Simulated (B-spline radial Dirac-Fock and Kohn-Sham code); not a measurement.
# Auger decay of the 4d3/2 hole in Es⁺

System: the Es⁺ ion, [Rn] 5f11 6d1 (not the ground configuration).

Input of the calculation (task.json; shells as n, l, electrons):

```json
{"items": [{
  "Z": 99,
  "q": 1,
  "cfg": [[1, 0, 2], [2, 0, 2], [2, 1, 6], [3, 0, 2], [3, 1, 6], [3, 2, 10], [4, 0, 2], [4, 1, 6], [4, 2, 10], [4, 3, 14], [5, 0, 2], [5, 1, 6], [5, 2, 10], [5, 3, 11], [6, 0, 2], [6, 1, 6], [6, 2, 1]],
  "A": 252,
  "rrms": 5.8505,
  "do": ["binding", "quiet", "decay"],
  "holes": ["K", "L1", "L2", "L3", "M1", "M2", "M3", "M4", "M5", "N1", "N2", "N3", "N4", "N5", "N6", "N7"]
}]}
```

Run with: `python xray_run.py task.json out`

Level of theory: one-electron (LDA, Dirac) transition rates at Dirac-Fock energies; a B-spline atomic structure program. Kinetic energies are configuration averages from the vacuum level; the two-hole energies are estimated from single-hole states.

```csv
transition,kinetic energy (eV),width (meV),share (%)
N4-N6O2,–,775,12.6
N4-N7O2,–,108,1.8
N4-N6O3,–,863,14.0
N4-N6O4,–,869,14.1
N4-N6O5,–,900,14.6
N4-N7O4,–,919,14.9
N4-N6P1,–,163,2.6
N4-N6P2,–,124,2.0
N4-O1O4,419.4,80.8,1.3
N4-N6P3,–,113,1.8
N4-N6O6,–,67.1,1.1
N4-O3O4,590.1,122,2.0
N4-O4O4,711.6,80.9,1.3
N4-O4O5,724.6,157,2.5
N4-O4O6,857.6,65.7,1.1
N4-O4O7,858.9,89.9,1.5
```

A dash stands for an energy that rests on an unreliable hole state.

Coster-Kronig rates are the weakest part of this model and often come out 1.5 to 2.5 times too large. The listed channels hold 89 % of the non-radiative rate. Summed by principal shells, of 6.15 eV in all: NNO 78.4 %, NOO 13.0 %, NNP 7.6 %, NOP 1.0 %.
